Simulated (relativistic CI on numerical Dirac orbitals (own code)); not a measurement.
# Level scheme of Fl105+

Method of calculation: Dirac-Coulomb-Breit CI, orbitals from a KLI potential per configuration, model QED (radiative potential, 1s self-energy scaled to tabulated hydrogen-like ionisation energies up to Z = 110 and extrapolated), unscaled Slater integrals (own radial code, finite nucleus).

CI space (outside the closed core 1s2): 2s²2p⁵, 2s2p⁶, 2s²2p⁴3s, 2s²2p⁴3p, 2s²2p⁴3d, 2p⁶3s, 2s2p⁵3s, 2p⁶3p, 2s²2p⁴4s, 2p⁶3d, 2s²2p⁴4p, 2s2p⁵3p, 2s²2p³3s², 2s²2p⁴4d, 2s²2p⁴4f, 2s2p⁵3d. Levels of other configurations are missing.

```
No.  Configuration  Term     J  E (10³ cm⁻¹)    %  Landé g  Lifetime (s)
 41      2p⁴(1S)4d    ²D   3/2        250273   72    0.781      1.21e-15
 42      2p⁴(3P)4d    ⁴F   9/2        251483   67    1.209      1.15e-15
 43      2p⁴(1D)4d    ²F   7/2        251488   50    1.206      1.14e-15
 44      2p⁴(3P)4d    ²P   1/2        251565   66    1.116      4.13e-16
 45      2p⁴(3P)4d    ²D   5/2        251675   53    1.197      1.94e-16
 46      2p⁴(3P)4d    ²P   3/2        251679   46    1.193      1.92e-16
 47      2p⁴(3P)4f   ²G°   9/2        251833   40    1.018      5.23e-16
 48      2p⁴(1D)4f   ²G°   7/2        251850   35    1.007      5.20e-16
 49      2p⁴(1D)4f   ²F°   5/2        251864   36    0.977      5.26e-16
 50      2p⁴(3P)4f   ⁴D°   3/2        251876   43    0.890      5.24e-16
 51      2p⁴(3P)4f   ⁴D°   1/2        251880   67    0.293      5.17e-16
 52      2p⁴(3P)3s    ⁴P   3/2        251963   87    1.601      1.78e-14
 53      2p⁴(1D)3s    ²D   5/2        252027   66    1.237      5.80e-15
 54      2p⁴(3P)3s    ²P   1/2        252105   66    1.254      5.29e-16
 55      2p⁴(1D)3s    ²D   3/2        252166   64    0.878      5.98e-16
 56      2p⁴(1S)4d    ²D   5/2        252559   69    1.180      4.30e-16
 57      2p⁴(3P)4f   ⁴G°  11/2        252843   67    1.168      5.66e-16
 58      2p⁴(1S)4f   ²F°   5/2        252849   72    0.879      5.30e-16
 59      2p⁴(1D)4f   ²G°   9/2        252853   49    1.161      5.67e-16
 60      2p⁴(1D)4f   ²F°   7/2        252882   54    1.146      5.44e-16
 61      2p⁴(3P)4f   ²D°   3/2        252889   55    1.029      5.52e-16
 62      2p⁴(3P)4f   ²D°   5/2        252903   49    1.076      5.31e-16
 63      2p⁴(3P)3p   ⁴P°   1/2        253838   50    1.703      4.63e-14
 64      2p⁴(3P)3p   ⁴D°   3/2        253851   51    1.066      4.36e-14
 65      2p⁴(1S)4f   ²F°   7/2        253869   69    1.124      5.57e-16
 66      2p⁴(1D)3p   ²F°   5/2        253877   52    0.971      4.45e-14
 67      2p⁴(1D)3p   ²P°   3/2        254962   44    1.242      2.17e-14
 68        2s2p⁵3s   ⁴P°   5/2        257941  100    1.506      8.48e-16
 69        2s2p⁵3s   ²P°   3/2        258468   70    1.338      3.48e-16
 70        2s2p⁵3s   ²P°   1/2        259471   89    0.813      2.26e-16
```

Energies count from the lowest computed level; ° marks odd parity; lifetimes are radiative, by E1, M1, E2, M2, E3 decay to levels of this space only. Percentages are summed over parent terms; the parents shown are those of the largest component, closed shells are left out there.

The mean weight of the leading LS term, summed over parents, in these 30 levels is 60 %, and that of the leading jj configuration (from the same eigenvectors) 99 %, so jj coupling describes them better and the LS labels are nominal.

At this charge energies of transitions that change n are usually good to better than 1 %, and those within a shell (Δn = 0) to a few per cent.

LS names give the leading component of a level, which can be under half, so a name can repeat, a term be missing and a line seem to break the LS rules.

The calculation behind this needed 1.2 s of wall time on one thread (processor not recorded).
